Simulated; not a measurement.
The numbers below are computed, except where a source is named.
Species: the thulium ion Tm+. Configuration: [Xe] 4f13 6s1 (the NIST ground configuration).

Code: a radial shooting solver on a logarithmic mesh with Libxc functionals. Model: Dirac Kohn-Sham, PBE, spin-unpolarised, spherical densities, point nucleus; open shells fill j = l - 1/2 first.

Energy parts (hartree):
| part | energy |
|---|---|
| total | -13581.9445 |
| kinetic | 15042.6188 |
| electron-nucleus | -33653.8364 |
| Hartree | 5316.0249 |
| exchange-correlation | -286.7519 |

Orbitals (lengths in bohr, moments of r in powers of bohr; <r^-3> diverges for s and p1/2; r(90%) holds 90 % of the orbital's charge):
orbital,occ.,eigenvalue (hartree),<1/r>,<r^-3>,<r>,r(90%),small-component weight
1s1/2,2,-2176.513,79.12,-,0.02001,0.0363,6.69e-02
2s1/2,2,-367.1890,19.06,-,0.08429,0.131,1.50e-02
2p1/2,2,-349.9639,19.03,-,0.07008,0.116,1.50e-02
2p3/2,4,-313.9398,16.42,12820,0.07747,0.126,1.38e-02
3s1/2,2,-82.70626,6.981,-,0.2205,0.324,4.84e-03
3p1/2,2,-75.13472,6.896,-,0.2103,0.316,4.78e-03
3p3/2,4,-67.52773,6.228,2813,0.2241,0.335,4.42e-03
3d3/2,4,-54.62659,6.114,480.3,0.1973,0.307,4.31e-03
3d5/2,6,-52.96432,5.952,418.0,0.2016,0.313,4.20e-03
4s1/2,2,-16.48647,2.920,-,0.4977,0.716,1.56e-03
4p1/2,2,-13.44284,2.810,-,0.5062,0.737,1.48e-03
4p3/2,4,-11.72640,2.578,635.0,0.5381,0.783,1.34e-03
4d3/2,4,-6.72360,2.356,93.01,0.5652,0.851,1.16e-03
4d5/2,6,-6.41143,2.299,79.44,0.5765,0.868,1.12e-03
4f5/2,6,-0.38135,1.705,11.75,0.7947,1.39,6.73e-04
4f7/2,7,-0.33740,1.672,11.15,0.8170,1.44,6.53e-04
5s1/2,2,-2.20451,1.084,-,1.231,1.78,3.11e-04
5p1/2,2,-1.38513,0.9480,-,1.392,2.05,2.42e-04
5p3/2,4,-1.17513,0.8654,75.69,1.506,2.23,2.07e-04
6s1/2,1,-0.33681,0.3503,-,3.587,5.24,3.66e-05

The highest occupied level is 6s1/2 at -9.165 eV. Summed over all electrons, <r^2> = 51.73 bohr^2, which gives a Langevin (diamagnetic) susceptibility term of -41 x 10^-6 cm^3/mol.

Timing: the run behind this took 0.27 s of wall time on one thread (processor not recorded).
